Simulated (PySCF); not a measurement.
These are PBE-D3(BJ)/def2-TZVP // PBE0-D3(BJ)/def2-SVP (PySCF 2.14.0) values and carry that method's errors. All species are isolated molecules in the gas phase. One relaxed conformer stands for a flexible species; it need not be the lowest. 

Reference species (SMILES): `[C@H]1(S)C[C@]2(B)CC[C@H]1C2` (neutral, multiplicity 1).

```
Property         Result
-------------  --------
LUMO           -2.36 eV
HOMO–LUMO gap   3.10 eV
```

Changed species: `B[C@@H]1C[C@@]2(S)CC[C@@H]1C2`.

Question: Give the shifts of the LUMO and HOMO–LUMO gap.

Answer: the LUMO decreases by 0.05 eV, to -2.41 eV; the HOMO–LUMO gap falls by 0.05 eV, to 3.05 eV.
